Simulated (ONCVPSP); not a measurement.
Before and after: ONCV potential for polonium (Po)

ONCVPSP 4.0.1 input, shortened (lines: element, Z, core and valence counts, functional; n l f; lmax; l rc ep ncon nbas qcut; lloc lpopt rc5 dvloc0; l nproj debl; icmod fcfact rcfact), LDA (Perdew-Wang 92), scalar-relativistic:

```
  Po 84.00   12    3  -001012      upf
    1    0    2.00
    2    0    2.00
    2    1    6.00
    3    0    2.00
    3    1    6.00
    3    2   10.00
    4    0    2.00
    4    1    6.00
    4    2   10.00
    4    3   14.00
    5    0    2.00
    5    1    6.00
    5    2   10.00
    6    0    1.00
    6    1    5.00
    2
    0    1.60    0.00    3    8    3.20
    1    2.25    0.00    5    8    4.40
    2    1.25    0.00    3    8    8.40
    4    2    1.00    1.00
    0    2    1.70
    1    3    3.00
    2    3    3.70
    0    0.00    0.00
```

All-electron outer shells of the reference configuration (LDA (PZ), scalar-relativistic, ld1.x):

| shell | level (eV) | outermost node (bohr) | outermost maximum (bohr) |
| --- | --- | --- | --- |
| 5s | -173.82 | 0.43 | 0.76 |
| 5p | -107.95 | 0.47 | 0.83 |
| 5d | -34.90 | 0.50 | 0.99 |
| 6s | -18.19 | 0.95 | 1.77 |
| 6p | -6.44 | 1.10 | 2.27 |

Change: functional PBE.

Cutoffs: the cutoffs (Ha) at which the residual kinetic energy of the hardest occupied pseudo-wave falls to 1 and 0.1 mHa per electron; they do not see the model core or the augmentation charge, which bear on the density cutoff. Errors are all-electron minus pseudo energies relative to the spin-unpolarised reference configuration.

Problem. What does the change do?

Solution. The potential gets neither clearly harder nor softer (28 Ha and 65 Ha → 28 Ha and 65 Ha); both files keep a bound ghost (s); of the 4 tests that both files solve, the error grows in 3 and shrinks in 0 by more than 15 % and 0.3 meV (median size 16.4 → 19.4 meV).

| quantity | base | changed |
| --- | --- | --- |
| cutoff, loose | 28 Ha | 28 Ha |
| cutoff, tight | 65 Ha | 65 Ha |
| loose cutoff by channel | s 23 Ha, p 6.9 Ha, d 28 Ha | s 23 Ha, p 6.9 Ha, d 28 Ha |
| bound ghosts | s | s |
| GHOST(+) flags under 300 eV | p at 135.4 eV | p at 135.1 eV |
| error for 5d10 6s2 6p4, meV [ΔE -11.57 → -11.46 eV] | -2.3 | -2.9 |
| error for 5d10 6s2 6p3, meV [ΔE -2.14 → -2.25 eV] | -10 | -12 |
| error for 5d10 6s2 6p2, meV [ΔE 15.14 → 14.75 eV] | -22 | -27 |
| error for 5d9 6s2 6p4, meV [ΔE 28.29 → 28.27 eV] | -104 | -116 |
| s: phases at 1.62 bohr within 0.05 rad from the reference energy up to (Ha; the scan ends near 5) | to the end of the scan | to the end of the scan |
| p: phases at 2.28 bohr within 0.05 rad from the reference energy up to (Ha; the scan ends near 5) | 4.9 | 4.9 |
| d: phases at 1.27 bohr within 0.05 rad from the reference energy up to (Ha; the scan ends near 5) | to the end of the scan | to the end of the scan |

Base: The cutoffs count occupied waves only; projector 2 of the s channel, the hardest unoccupied one, needs 89 Ha at the loose tolerance. Changed file: The cutoffs count occupied waves only; projector 2 of the s channel, the hardest unoccupied one, needs 89 Ha at the loose tolerance. A true bound ghost makes a file unfit for plane-wave use even where its test errors are small: the radial tests pick states by their node count and pass the ghost by.

The phases are scanned on a grid, which can step over a narrow ghost, so a range of agreement may be shorter than given.

Time and hardware: of two timed runs behind this, the shorter took 7.4 s of wall time and the longer 8.2 s, on one thread (processor not recorded).
